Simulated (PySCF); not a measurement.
Al(Cl)(OMe)(SeH) (CH₄AlClOSe), SMILES [Cl][Al]([SeH])[O]C.

Geometry optimised at ωB97X-D3(BJ)/def2-SVP. The values are those of a single conformer.

Two levels are set side by side: TDDFT-PBE/def2-SVPD (PySCF) and TDDFT-M06-2X/def2-SVPD (PySCF). Vertical, same geometry. The lowest singlet is HOMO→LUMO 100 % with PBE and HOMO→LUMO 75 %, HOMO→LUMO+2 18 % with the other functional; states are paired by order. Differences are taken from unrounded values.

```tsv
quantity	TDDFT-M06-2X
lowest singlet excitation (eV)	5.41
lowest triplet excitation (TDA) (eV)	5.14
first bright state (f over 0.05) (eV)	6.25
its oscillator strength	0.05
```

Problem. What does TDDFT-PBE give, and how far is it from TDDFT-M06-2X? (An estimate is asked for; the answer gives what the named calculation found.)

Solution. 
| quantity | TDDFT-PBE | TDDFT-PBE minus TDDFT-M06-2X |
|---|---|---|
| lowest singlet excitation (eV) | 4.73 | -0.68 |
| lowest triplet excitation (TDA) (eV) | 4.48 | -0.65 |
| first bright state (f over 0.05) (eV) | 5.58 | -0.67 |
| its oscillator strength | 0.06 | 0.00 |

A lower first singlet is the usual sign of a functional without exact exchange. Differences between two approximate levels are no errors against the true value.

Rough cost on one machine, each run with all the roots and properties that it gave: TDDFT-M06-2X against TDDFT-PBE about 20 times.
